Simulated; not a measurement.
Reactions of C3H4Te, SMILES `C#CC[TeH]`.

Calculated with an electronic-structure code (gas phase, PBE0-D4/def2-TZVP geometries, no zero-point term in ΔE). CCSD(T)/CBS adds triple-zeta CCSD(T) − MP2 to the extrapolated MP2 energy (def2 sets, frozen cores). This one scheme is used for every species. DFT in def2-TZVPP. B3LYP here is the variant with VWN-RPA as its local correlation; programs differ in this. Elements past krypton have def2 core potentials. For I, Se, Te outer-core shells are correlated without core-valence functions, which leaves a few kJ/mol of doubt a bond. Scalar relativity is left out up to krypton. Each species was taken in one conformer, which may not be the lowest.

| reaction | CCSD(T)/CBS(def2) (kcal/mol) |
| --- | --- |
| `C#CC[TeH]` + `CCl` → `ClC[TeH]` + `C#CC` | 1.5 |
| `C#CC[TeH]` + HCl → `C#CCCl` + H₂Te | ? |
| `C#CC[TeH]` + `C#CS` → `SC#C[TeH]` + `C#CC` | -5.4 |
| `C#CC[TeH]` + H₂O → `OC[TeH]` + `C#C` | 17.5 |
| `C#CC[TeH]` + CH₃OH → `OC[TeH]` + `C#CC` | -2.2 |
| `C#CC[TeH]` + `FCCI` → `[TeH]CI` + `C#CCCF` | 2.6 |
| `C#CC[TeH]` + `COC(=O)O` → `C#CCOC(=O)OC` + H₂Te | 13.8 |
| `C#CC[TeH]` + `CC(O)[SeH]` → `CC([SeH])[TeH]` + `C#CCO` | ? |
| `C#CC[TeH]` + `NBO` → `NB(O)[TeH]` + `C#CC` | -16.7 |
| `C#CC[TeH]` + `N[SiH](O)O` → `N[Si](O)(O)[TeH]` + `C#CC` | ? |

(1) Fill in the missing values. (An estimate is asked.)

Largest T1 diagnostic: 0.014, for `C#CCOC(=O)OC`.

Answers

(1) Computed: `C#CC[TeH]` + HCl → `C#CCCl` + H₂Te: +10.0 kcal/mol; `C#CC[TeH]` + `CC(O)[SeH]` → `CC([SeH])[TeH]` + `C#CCO`: +1.9 kcal/mol; `C#CC[TeH]` + `N[SiH](O)O` → `N[Si](O)(O)[TeH]` + `C#CC`: -25.2 kcal/mol.

Wall-clock times of runs on species here (2 to 14 atoms): PBE0-D4/def2-TZVPP single point (25 runs), 0.2 to 8.5 s each on 2 to 4 threads, plus one NVIDIA H100 GPU for one of the runs; PBE0-D4/def2-TZVP vibrational analysis (23 runs), 0.8 s to 4.3 min each on 2 to 4 threads. They ran on various AMD EPYC, Arm Neoverse and Intel Xeon processors (where recorded). Some hosts and some GPUs were shared, and the program was a development build.
